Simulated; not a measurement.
The lawrencium ion Lr4+, configuration [Xe] 4f14 5d10 5f13 6p6 7p2 (not the ground configuration).

Calculated with a radial shooting solver on a logarithmic mesh with Libxc functionals: scalar-relativistic Kohn-Sham, PBE, spin-polarised, spherical densities, point nucleus; open shells are filled with parallel spins first (spin-orbit coupling, left out, can overturn this in heavy ions).

Energy parts (hartree):
total: -37539.2470
kinetic: 47037.8954
electron-nucleus: -97490.6000
Hartree: 13493.7526
exchange-correlation: -580.2949

Orbitals (lengths in bohr, moments of r in powers of bohr):
| orbital | occ. | eigenvalue (hartree) | <r^2> |
|---|---|---|---|
| 1s up | 1 | -5674.646 | 0.0001855 |
| 1s down | 1 | -5674.645 | 0.0001855 |
| 2s up | 1 | -1112.159 | 0.002731 |
| 2s down | 1 | -1112.158 | 0.002731 |
| 2p up | 3 | -877.9445 | 0.002641 |
| 2p down | 3 | -877.9435 | 0.002641 |
| 3s up | 1 | -292.1737 | 0.01760 |
| 3s down | 1 | -292.1666 | 0.01760 |
| 3p up | 3 | -228.8738 | 0.02000 |
| 3p down | 3 | -228.8662 | 0.02000 |
| 3d up | 5 | -184.1068 | 0.01686 |
| 3d down | 5 | -184.1006 | 0.01686 |
| 4s up | 1 | -80.81387 | 0.07942 |
| 4s down | 1 | -80.80884 | 0.07942 |
| 4p up | 3 | -60.28390 | 0.09657 |
| 4p down | 3 | -60.27964 | 0.09656 |
| 4d up | 5 | -43.21925 | 0.1042 |
| 4d down | 5 | -43.21446 | 0.1042 |
| 4f up | 7 | -26.30036 | 0.09721 |
| 4f down | 7 | -26.29321 | 0.09720 |
| 5s up | 1 | -20.67844 | 0.3190 |
| 5s down | 1 | -20.65812 | 0.3188 |
| 5p up | 3 | -14.04578 | 0.4173 |
| 5p down | 3 | -14.02082 | 0.4170 |
| 5d up | 5 | -8.10537 | 0.5540 |
| 5d down | 5 | -8.07707 | 0.5536 |
| 5f up | 7 | -2.64529 | 0.9983 |
| 5f down | 6 | -2.61546 | 0.9993 |
| 6p up | 3 | -3.08078 | 2.152 |
| 6p down | 3 | -3.05656 | 2.150 |
| 7p up | 2 | -1.16295 | 10.05 |
| 7p down | 0 | -1.08571 | 9.669 |

The highest occupied level is 7p up at -31.645 eV. The density falls to 0.001 e/bohr^3 at r = 4.40 bohr. Summed over all electrons, <r^2> = 58.16 bohr^2, which gives a Langevin (diamagnetic) susceptibility term of -46.1 x 10^-6 cm^3/mol.

Time and hardware: the run behind this took 0.49 s of wall time on one thread (processor not recorded).
